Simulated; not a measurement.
Program: an electronic-structure code.

Input:

```yaml
crystal:
  periodic: [false, false, false]
  atoms:
    - { symbol: Si, position_ang: [-0.180236, -0.117634, -0.005647] }
    - { symbol: O, position_ang: [0.292037, -0.45004, 1.624981] }
    - { symbol: C, position_ang: [-0.883978, -0.365037, 2.506306] }
    - { symbol: H, position_ang: [-1.663436, -1.140087, 2.288797] }
    - { symbol: H, position_ang: [-0.525835, -0.532232, 3.548145] }
    - { symbol: H, position_ang: [-1.390439, 0.632888, 2.476518] }
    - { symbol: O, position_ang: [1.294498, 0.083294, -0.894109] }
    - { symbol: C, position_ang: [2.140306, -1.111395, -0.741437] }
    - { symbol: H, position_ang: [1.695283, -2.038366, -1.189676] }
    - { symbol: H, position_ang: [3.093794, -0.909993, -1.281621] }
    - { symbol: H, position_ang: [2.398477, -1.34645, 0.32248] }
    - { symbol: O, position_ang: [-0.957257, 1.417029, -0.073203] }
    - { symbol: C, position_ang: [-2.067483, 1.41285, -1.038094] }
    - { symbol: H, position_ang: [-2.67706, 0.475379, -1.004071] }
    - { symbol: H, position_ang: [-2.727899, 2.275285, -0.789191] }
    - { symbol: H, position_ang: [-1.719115, 1.552823, -2.093976] }
    - { symbol: "N", position_ang: [-1.299156, -1.404199, -0.595275] }
    - { symbol: H, position_ang: [-0.979128, -2.323138, -0.165343] }
    - { symbol: H, position_ang: [-1.105172, -1.560875, -1.629487] }
basis:
  gaussian: { orbitals: STO-3G }
hamiltonian:
  xc: pbe
  dispersion: d4
md:
  timestep: 1.0
  n_steps: 25
  ensemble: langevin
  temperature: 100.0
  initial_velocities: maxwell_boltzmann
  seed: 274057
```

Command:

```bash
$ dft run input.yaml --threads 1 --pin off --max-ram 2048MiB --backend cpu --events-out ev --progress --plain --runs-dir out
```

Q: Does this input run?

A: The input was rejected before any iteration.

```
Error: YAML parse error: error: line 31 column 13: unknown variant `langevin`, expected one of nve, nve_milne, nvt_langevin, nvt_nose_hoover, npt_langevin
  --> <input>:31:13
   |
29 |   timestep: 1.0
30 |   n_steps: 25
31 |   ensemble: langevin
   |             ^ unknown variant `langevin`, expected one of nve, nve_milne, nvt_langevin, nvt_nose_hoover, npt_langevin
32 |   temperature: 100.0
33 |   initial_velocities: maxwell_boltzmann
```

The PBE-D4/STO-3G dynamics run behind this (19 atoms in its input) lasted 0.03 s of wall time on one thread of Arm Neoverse V1. The host was shared, so the time is rough. The program was a development build.
